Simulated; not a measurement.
No XXXI, 72 electrons, occupied as [Xe] 4f14 5d4.

Calculated with a radial shooting solver on a logarithmic mesh with Libxc functionals: Dirac Kohn-Sham, PBE, spin-unpolarised, spherical densities, point nucleus; open shells are shared between the two j in proportion to 2j + 1.

Energy parts (hartree):
part                       energy
total                 -36433.3868
kinetic                48156.4685
electron-nucleus      -94979.8640
Hartree                10937.5086
exchange-correlation    -547.4999

Orbitals (lengths in bohr, moments of r in powers of bohr):
orbital,occ.,eigenvalue (hartree),<1/r>
1s1/2,2,-5544.781,151.4
2s1/2,2,-1104.626,39.23
2p1/2,2,-1068.763,38.99
2p3/2,4,-829.8841,25.71
3s1/2,2,-311.1327,14.03
3p1/2,2,-295.0416,13.89
3p3/2,4,-238.4047,10.35
3d3/2,4,-214.4129,10.25
3d5/2,6,-203.7269,9.632
4s1/2,2,-106.2589,6.036
4p1/2,2,-98.82965,5.910
4p3/2,4,-83.10969,4.704
4d3/2,4,-71.77900,4.539
4d5/2,6,-69.00382,4.320
4f5/2,6,-54.14242,4.101
4f7/2,8,-53.34835,4.019
5s1/2,2,-46.61036,2.884
5p1/2,2,-43.38789,2.787
5p3/2,4,-38.57503,2.358
5d3/2,1.6,-33.73567,2.216
5d5/2,2.4,-32.90516,2.141

The highest occupied level is 5d5/2 at -895.40 eV. For comparison, the ionisation energy in NIST's Atomic Spectra Database is 934 eV (theoretical). In exact Kohn-Sham theory the highest level is minus the ionisation energy, but local and semilocal functionals leave it too shallow, through self-interaction and a potential that decays too fast; potentials with the right tail come closer. The density falls to 0.001 e/bohr^3 at r = 1.44 bohr. Summed over all electrons, <r^2> = 8.058 bohr^2, which gives a Langevin (diamagnetic) susceptibility term of -6.38 x 10^-6 cm^3/mol.

Beside tabulated values, note that spin-unpolarised runs miss the spin-polarisation part of the exchange energy of open shells.

The calculation behind this needed 0.18 s on one thread (processor not recorded).
